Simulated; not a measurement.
F2+, 7 electrons, occupied as 1s1.75 2s2 2p3.25 (fractional occupations, a model configuration).

Calculated with a radial shooting solver on a logarithmic mesh with Libxc functionals: Dirac Kohn-Sham, Wu-Cohen GGA, spin-unpolarised, spherical densities, finite nucleus; open shells are shared between the two j in proportion to 2j + 1; Fermi nuclear charge, rms radius 2.8976 fm.

Energy parts (eV):
total: -2485.395
kinetic: 2484.826
electron-nucleus: -5717.374
Hartree: 976.968
exchange-correlation: -229.815

Orbitals (lengths in bohr, moments of r in powers of bohr; <r^-3> diverges for s and p1/2; r(max) is where P^2 peaks):
1s1/2: occ. 1.75; eigenvalue (eV) -727.5390; <1/r> 8.686; <r> 0.1749; r(max) 0.1138; small-component weight 1.00e-03
2s1/2: occ. 2; eigenvalue (eV) -69.2919; <1/r> 1.611; <r> 0.9049; r(max) 0.7248; small-component weight 1.36e-04
2p1/2: occ. 1.08333; eigenvalue (eV) -50.6572; <1/r> 1.517; <r> 0.8713; r(max) 0.6322; small-component weight 1.24e-04
2p3/2: occ. 2.16667; eigenvalue (eV) -50.5614; <1/r> 1.514; <r> 0.8727; <r^-3> 11.30; r(max) 0.6332; small-component weight 1.23e-04

The highest occupied level is 2p3/2 at -50.561 eV. The density falls to 0.001 e/bohr^3 at r = 2.45 bohr. The electron density at the nucleus is 420.6 e/bohr^3.

Time and hardware: the calculation behind this took 0.07 s of wall time on one thread of Arm Neoverse N1. The host was shared with other jobs, which can slow a run.
